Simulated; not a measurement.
A set of 12 reactions (substitution), with CCSD(T)/CBS values in kJ/mol:

```csv
reaction,ΔE
`OC(S)=[Se]` + `O[SiH3]` → `OC(=[Se])O[SiH3]` + H₂S,-15.8
`CB(C)CS` + `C=COCO` → `C=COCOC` + `CBCS`,81.5
`CSC(C)(C)C` + `BNCC` → `BN(CC)C(C)(C)C` + CH₃SH,31.5
`CCCCBr` + `CCCCS` → `CCCCSCCCC` + HBr,-3.7
`C=CN[SiH2]C` + `CNBF` → `CN(C)BF` + `C=CN[SiH3]`,67.9
`BOCCO` + CH₃SH → `CSCO` + `BOC`,0.8
`CCC(=O)CC(C)=O` + `OCC=S` → `COCC=S` + `CC(=O)CC(C)=O`,58.4
`CC(C)B(F)F` + `[CH3][Al]([OH])[OH]` → `C[O][Al]([CH3])[OH]` + `CCB(F)F`,58.2
`CCCCBr` + `CC(C)(C)O` → `CCCCOC(C)(C)C` + HBr,31.7
`C=C[SiH](C)S` + `N[SiH2]F` → `CN[SiH2]F` + `C=C[SiH2]S`,88.3
`C[SiH](O)C(N)=O` + H₂S → `NC(=O)S` + `C[SiH2]O`,27.7
`C=C(O)SCF` + `[NH2][SnH3]` → `FC[NH][SnH3]` + `C=C(O)S`,-2.9
```

Computed with an electronic-structure code on PBE0-D4/def2-TZVP structures; ΔE is electronic, products minus reactants. CCSD(T)/CBS is the MP2 limit (def2-TZVPP, def2-QZVPP) plus CCSD(T) − MP2 in def2-TZVPP, frozen cores. This one scheme is used for every species. DFT in def2-TZVPP. Elements past krypton have def2 core potentials. For Br, Se, Sn outer-core shells are correlated without core-valence functions, which leaves a few kJ/mol of doubt a bond. Scalar relativity is left out up to krypton. One conformer a species, not always the lowest. Close contacts that the SMILES don't draw, and that count in the energies: S···B 2.35 Å in `CB(C)CS`; S···B 2.15 Å in `CBCS`.

Give the mean, mean absolute and largest difference (level minus CCSD(T)/CBS, kJ/mol) for: PBE0-D4, ωB97X-V, PBE, r2SCAN, PBE0, HF/def2-TZVPP, MP2/def2-TZVPP, SCS-MP2/def2-TZVPP, CCSD/def2-TZVPP, CCSD(T)/def2-TZVPP, MP2/def2-QZVPP, SCS-MP2/def2-QZVPP, MP2/CBS(def2), CCSD/CBS(def2). (Estimate.)

Computed: 
```csv
level,mean,mean absolute,largest
PBE0-D4,-1.0,3.0,-6.3
ωB97X-V,-3.8,3.8,-10.1
PBE,-0.2,6.1,11.4
r2SCAN,0.0,3.6,-7.0
PBE0,0.0,4.4,9.7
HF/def2-TZVPP,-4.2,10.9,-19.5
MP2/def2-TZVPP,0.9,2.1,5.0
SCS-MP2/def2-TZVPP,-1.6,2.8,-5.1
CCSD/def2-TZVPP,-2.2,3.7,-7.0
CCSD(T)/def2-TZVPP,-2.1,2.7,-4.8
MP2/def2-QZVPP,2.1,3.6,7.3
SCS-MP2/def2-QZVPP,-0.3,2.6,-5.3
MP2/CBS(def2),3.0,4.8,9.0
CCSD/CBS(def2),-0.1,1.6,-2.9
```

The largest T1 diagnostic in the set is 0.017, for `OC(S)=[Se]` (customary mark 0.02).

CCSD(T)/CBS is a level of theory with its own doubt, and the functionals carry their triple-zeta basis error, so these figures describe this set and don't rank the functionals.

Wall-clock times of runs on species here (2 to 27 atoms): PBE0-D4/def2-TZVPP single point (44 runs), 0.25 to 12 s each on 2 to 8 threads, plus one NVIDIA H100 GPU for 9 of the runs; CCSD(T)/def2-QZVPP single point (6 runs), 6.5 to 34 s each on 2 to 4 threads, plus one NVIDIA H100 GPU for 3 of the runs; PBE0-D4/def2-TZVP relaxation (44 runs), 0.6 s to 2 min each on 2 to 8 threads, plus one NVIDIA H100 GPU for 10 of the runs; PBE0-D4/def2-TZVP vibrational analysis (29 runs), 2.9 s to 6.3 min each on 2 to 8 threads, plus one NVIDIA H100 GPU for 2 of the runs. They ran on various AMD EPYC, Arm Neoverse and Intel Xeon processors (where recorded). Some hosts and some GPUs were shared, and the program was a development build.
